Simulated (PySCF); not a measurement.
Highest occupied level (eV) of eight silicon and germanium compounds: PBE beside r2SCAN, computed with PySCF for isolated molecules in the bases named; differences from unrounded values. The eight are the first of their class met in an unordered collection, after screening for sound electronic states; none was chosen by its value. Each molecule has one DFT geometry for both levels.

```tsv
molecule	basis	r2SCAN	PBE	difference
C2H4FNOSi, SMILES C(=N[SiH2]CF)=O	def2-TZVP	-7.38	-7.07	0.31
CH7FOSi2, SMILES C([SiH2][SiH2]F)O	def2-TZVP	-6.57	___	___
C2H5NOSi, SMILES [SiH2](O)CC#N	def2-TZVP	-7.82	___	___
Si(H)2(Br)(OMe) (CH5BrOSi), SMILES CO[SiH2]Br	def2-TZVP	-7.38	___	___
CH₅FO₃Si, SMILES O[Si](O)(OC)F	def2-TZVP	-7.37	-7.01	0.36
C3H5NOSi, SMILES N1=CC=C[Si@H]1O	def2-TZVP	-6.20	-5.91	0.28
Si(F)(Cl)2(vinyl) (C₂H₃Cl₂FSi), SMILES C=C[Si](F)(Cl)Cl	def2-TZVP	-7.74	-7.48	0.26
Cl2H3NOSi, SMILES N[Si](O)(Cl)Cl	def2-TZVP	-7.08	-6.74	0.34
```

### Question
Fill in the missing entries. (An estimate is asked for; the answer gives what the named calculation found.)

### Answer

- CH7FOSi2, SMILES C([SiH2][SiH2]F)O, PBE: -6.28
- CH7FOSi2, SMILES C([SiH2][SiH2]F)O, difference: 0.29
- C2H5NOSi, SMILES [SiH2](O)CC#N, PBE: -7.56
- C2H5NOSi, SMILES [SiH2](O)CC#N, difference: 0.26
- Si(H)2(Br)(OMe) (CH5BrOSi), SMILES CO[SiH2]Br, PBE: -7.04
- Si(H)2(Br)(OMe) (CH5BrOSi), SMILES CO[SiH2]Br, difference: 0.34

PBE lies below r2SCAN in 0 and above it in 8 of the eight; the mean signed difference is 0.31 and the largest 0.36 eV.
